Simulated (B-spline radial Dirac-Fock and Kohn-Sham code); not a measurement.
X-ray scattering factor of Ni²⁶⁺

System: Ni²⁶⁺, 1s2.

Input file task.json (cfg lists n, l and occupation; rrms is the nuclear radius in fm):

```json
{"items": [{
  "Z": 28,
  "q": 26,
  "cfg": [[1, 0, 2]],
  "A": 58,
  "rrms": 3.7757,
  "do": ["scatter"],
  "s": [0.0, 0.08, 0.09, 0.11, 0.12, 0.14, 0.17, 0.2, 0.23, 0.27, 0.32, 0.37, 0.43, 0.5, 0.59, 0.69, 0.8, 0.94, 1.1, 1.28, 1.5, 1.75, 2.05],
  "pz": [0, 0.1, 0.2, 0.3, 0.4, 0.5, 0.6, 0.8, 1.0, 1.2, 1.4, 1.6, 1.8, 2.0, 2.5, 3.0, 4.0, 5.0, 7.0, 10.0, 15.0, 20.0, 30.0, 40.0, 60.0, 100.0],
  "hv_scatter": [2000, 5000, 8047.8, 30000, 50000, 100000, 200000, 1000000]
}]}
```

Run with: `python xray_run.py task.json out`

The computed values come from a radial atomic solver: Dirac-Fock orbitals of the configuration average with a finite nucleus. f₀ is the Fourier transform of the spherical electron density, S the Waller-Hartree incoherent function, and s = sin θ/λ. The electron scattering factor follows from the Mott-Bethe formula f_e = 0.023934 Å⁻¹·(Z − f₀)/s².

```
s (Å⁻¹)     f₀      S  f_e (Å)
      0  2.000  0.000        –
   0.08  2.000  0.001   97.233
   0.09  2.000  0.001   76.827
   0.11  1.999  0.001   51.430
   0.12  1.999  0.002   43.216
   0.14  1.999  0.002   31.751
   0.17  1.998  0.003   21.534
    0.2  1.998  0.005   15.558
   0.23  1.997  0.006   11.765
   0.27  1.996  0.008    8.537
   0.32  1.994  0.012    6.078
   0.37  1.992  0.015    4.547
   0.43  1.990  0.021    3.367
    0.5  1.986  0.028    2.490
   0.59  1.980  0.039    1.789
   0.69  1.973  0.053    1.308
    0.8  1.964  0.071    0.974
   0.94  1.951  0.097    0.706
    1.1  1.933  0.131    0.516
   1.28  1.910  0.175    0.381
    1.5  1.878  0.236    0.278
   1.75  1.837  0.312    0.204
   2.05  1.782  0.413    0.149
```

f₀ starts at the number of electrons, 2. The sum of ⟨r²⟩ over the electrons is 0.007687 bohr². For an ion f_e diverges as s goes to zero, because of the net charge.
